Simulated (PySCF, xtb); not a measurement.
NMP (C₅H₉NO), SMILES CN1CCCC1=O. One conformer was computed; it need not be the lowest.

Harmonic wavenumbers (cm⁻¹) from xtb with GFN2-xTB at its own minimum, in rising order: 132, 144, 156, 198, 279, 464, 522, 610, 631, 776, 860, 900, 984, 1004, 1041, 1088, 1095, 1111, 1137, 1183, 1195, 1263, 1276, 1291, 1314, 1394, 1408, 1455, 1462, 1482, 1488, 1500, 1776, 2878, 2948, 2950, 2971, 2976, 2998, 3020, 3028, 3031.

What does B3LYP-D3(BJ)/def2-SVP in PySCF give at its own minimum? (An estimate is asked for; the answer gives what the named calculation found.)

154, 158, 166, 218, 311, 478, 558, 621, 667, 753, 861, 904, 936, 1002, 1038, 1078, 1127, 1140, 1183, 1215, 1235, 1290, 1312, 1325, 1343, 1421, 1440, 1446, 1468, 1472, 1492, 1522, 1833, 2974, 3001, 3048, 3051, 3064, 3065, 3118, 3128, 3147. Paired by order, the mean absolute difference is 37 cm⁻¹ and the zero-point energies are 84.9 and 86.9 kcal/mol.
